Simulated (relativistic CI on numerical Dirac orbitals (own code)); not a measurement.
**Md⁷⁶⁺: q coefficients and field-shift factors**

Calculated at this level of theory: Dirac-Coulomb-Breit CI, orbitals from a KLI potential per configuration, derivatives by finite differences, unscaled Slater integrals, QED left out (own radial code, finite nucleus).

Configurations in the expansion (outside the closed core [Ne]): 3s2.3p6.3d7, 3s2.3p5.3d8, 3s2.3p4.3d9, 3s.3p6.3d8, 3p6.3d9, 3s.3p5.3d9, 3s2.3p6.3d6.4s, 3s2.3p6.3d6.4p. Levels of other configurations are missing.

With x = (α/α₀)² − 1 an excitation energy changes as ω = ω₀ + qx; K = 2q/ω₀ is the relative enhancement. Terms are leading LS components, so labels can repeat. The field-shift factor is F = δν/δ⟨r²⟩ for the transition from the lowest level.

Lowest level 3s2.3p6.3d7 4F_9/2.

```csv
Level,ω₀ (cm⁻¹),q (cm⁻¹),F (GHz/fm²)
3s2.3p6.3d7 2P_3/2,167192,29450,0.835
3s2.3p6.3d7 2D_5/2,267849,41390,8.44
3s2.3p6.3d7 4F_7/2,2389774,2.531e+06,318
3s2.3p6.3d7 4F_9/2,2453299,2.505e+06,318
3s2.3p6.3d7 4P_3/2,2519470,2.55e+06,321
3s2.3p6.3d7 2H_11/2,2547948,2.489e+06,321
3s2.3p6.3d7 4P_5/2,2549349,2.548e+06,321
3s2.3p6.3d7 2P_1/2,2554935,2.542e+06,316
3s2.3p6.3d7 2F_7/2,2658049,2.526e+06,322
3s2.3p6.3d7 2F_5/2,2701948,2.531e+06,323
3s2.3p6.3d7 2D_3/2,2941866,2.559e+06,332
3s2.3p6.3d7 4F_5/2,4857073,5.059e+06,636
3s2.3p6.3d7 4P_3/2,4917568,5.071e+06,634
3s2.3p6.3d7 2H_9/2,4948905,5.023e+06,638
3s2.3p6.3d7 2G_7/2,4980487,5.03e+06,635
3s2.3p6.3d7 4P_1/2,4982127,5.066e+06,632
3s2.3p6.3d7 2D_5/2,5302784,5.075e+06,646
3s2.3p5.3d8 4G°_11/2,6638779,2.923e+06,609
3s2.3p5.3d8 2D°_5/2,6788473,2.948e+06,600
3s2.3p5.3d8 2F°_7/2,6804310,2.947e+06,597
3s2.3p5.3d8 4F°_9/2,6868570,2.936e+06,613
3s2.3p5.3d8 2P°_1/2,7030137,2.97e+06,619
3s2.3p5.3d8 2F°_7/2,7195988,2.978e+06,619
```

At this charge energies of transitions that change n are usually good to better than 1 %, and those within a shell (Δn = 0) to a few per cent.

(1) Which transition from the lowest level has the largest |K|?

Results:

(1) 3s2.3p6.3d7 4F_7/2 at 2389774 cm⁻¹, K = 2.12.
